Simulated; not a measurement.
```yaml
crystal:
  periodic: [false, false, false]
  atoms:
    - {symbol: In, position_ang: [1.457841, -3.516092, 0.168211]}
    - {symbol: In, position_ang: [-0.317617, -0.646167, 0.917392]}
    - {symbol: In, position_ang: [2.812180, 1.281559, 0.101271]}
    - {symbol: In, position_ang: [-2.561703, -0.585014, -1.592727]}
    - {symbol: Se, position_ang: [-0.240245, 2.920340, 0.698737]}
    - {symbol: Se, position_ang: [-1.895350, 1.384351, 1.422503]}
    - {symbol: Se, position_ang: [-0.268534, 2.620652, -1.665920]}
    - {symbol: Se, position_ang: [0.319663, 0.316987, -1.768331]}
    - {symbol: Se, position_ang: [-1.381939, -2.785279, -0.007007]}
    - {symbol: Se, position_ang: [2.075705, -0.991348, 1.725870]}
basis:
  gaussian: {orbitals: def2-TZVP, initial_orbitals: start.molden}
hamiltonian: {xc: pbe0, dispersion: d4}
scf: {omitted_lower_state_checks: [starts]}
output: {forces: true, orbitals: {seedname: orbitals}}
```

The file start.molden holds the orbitals of an earlier run on this structure, at another level or in another basis.

```sh
$ dft run in.yaml --threads 4 --pin off --events-out ev --progress --plain --max-ram 6963MiB
```

(1) Does this run fit into the memory that it is given?

Answers

(1) No. It has 488 basis functions, and the program plans for 10 GiB where 7 GiB are given.

Time and hardware: the PBE0-D4/def2-TZVP single point behind this (10 atoms in its input) lasted 18 s of wall time on 4 threads of Arm Neoverse V2. The host was shared with other jobs. The program was a development build.
